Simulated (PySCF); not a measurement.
A table of computed properties in which two entries of one column were swapped by mistake.

```
no.               species (SMILES)  level of the electronic properties  smallest rotational constant  HOMO–LUMO gap  dipole moment  HOMO energy
  1          C=C(C)C[C@@H](C)N(C)C                       PBE0/pcSseg-1                     0.812 GHz        6.47 eV         0.63 D     -5.90 eV
  2        C=C(C)[Si@H](CC)S[SiH3]                       PBE0/pcSseg-1                     0.606 GHz        6.56 eV         1.98 D     -7.09 eV
  3                CC(C)/N=C/C#CCN                       PBE0/pcSseg-1                     0.504 GHz        6.07 eV         1.35 D     -7.08 eV
  4  c1coc([SiH]2[SiH2]C[SiH2]2)c1                       PBE0/pcSseg-1                     0.551 GHz        5.63 eV         0.78 D     -6.49 eV
  5                     C=CCC1CCC1                       PBE0/pcSseg-1                     0.455 GHz        7.85 eV         0.36 D     -7.32 eV
  6    [SiH3]C[SiH2]O[SiH2]O[SiH3]                       PBE0/pcSseg-1                     1.312 GHz        8.49 eV         1.03 D     -8.34 eV
```

Geometries and rotational constants: GFN2-xTB. Each SMILES stands for a single optimised conformer of the isolated species, non-relativistic unless stated; the electronic structure was computed with PySCF and density fitting.

The conformers computed, where there is a choice (atom-mapped SMILES and torsion angles):
- `[CH2:1]=[C:2]([CH3:3])[CH2:4][C@@H:5]([CH3:6])[N:7]([CH3:8])[CH3:9]`: C1–C2–C4–C5 -103°, C2–C4–C5–C6 69°, C4–C5–N7–C8 -74°
- `[CH2:1]=[C:2]([CH3:3])[Si@H:4]([CH2:5][CH3:6])[S:7][SiH3:8]`: C1–C2–Si4–C5 74°, C2–Si4–C5–C6 57°, C2–Si4–S7–Si8 -54°
- `[CH3:1][CH:2]([CH3:3])/[N:4]=[CH:5]/[C:6]#[C:7][CH2:8][NH2:9]`: C1–C2–N4–C5 122°, H–N9–C8–C7 59°, H–N9–C8–C7 -59°
- `[cH:1]1[cH:2][o:3][c:4]([SiH:5]2[SiH2:6][CH2:7][SiH2:8]2)[cH:9]1`: O3–C4–Si5–Si6 46°
- `[CH2:1]=[CH:2][CH2:3][CH:4]1[CH2:5][CH2:6][CH2:7]1`: C1–C2–C3–C4 -120°, C2–C3–C4–C5 176°
- `[SiH3:1][CH2:2][SiH2:3][O:4][SiH2:5][O:6][SiH3:7]`: Si1–C2–Si3–O4 54°, C2–Si3–O4–Si5 -156°, Si3–O4–Si5–O6 -15°, O4–Si5–O6–Si7 -7°

Q: Which two entries changed places?

A: The smallest rotational constant of rows 6 and 5. The true values are 0.455 GHz for `[SiH3]C[SiH2]O[SiH2]O[SiH3]` (19 atoms, 90 electrons) and 1.312 GHz for `C=CCC1CCC1` (19 atoms, 54 electrons), the smallest and the largest in that column.

Q: Restore the column in rising order.

A: row 6: 0.455 GHz, row 3: 0.504 GHz, row 4: 0.551 GHz, row 2: 0.606 GHz, row 1: 0.812 GHz, row 5: 1.312 GHz.

Q: Give the restored column in cm⁻¹.

A: row 1: 0.0271 cm⁻¹, row 2: 0.0202 cm⁻¹, row 3: 0.0168 cm⁻¹, row 4: 0.0184 cm⁻¹, row 5: 0.0438 cm⁻¹, row 6: 0.0152 cm⁻¹.

Time and hardware: 6 timed runs behind this (PBE0/pcSseg-1 NMR shielding; inputs of 19 to 26 atoms) took 37 s to 2.9 min of wall time each (median 54 s), on one thread of various Arm Neoverse and Intel Xeon processors (where recorded). Some hosts were shared, so the times are rough.
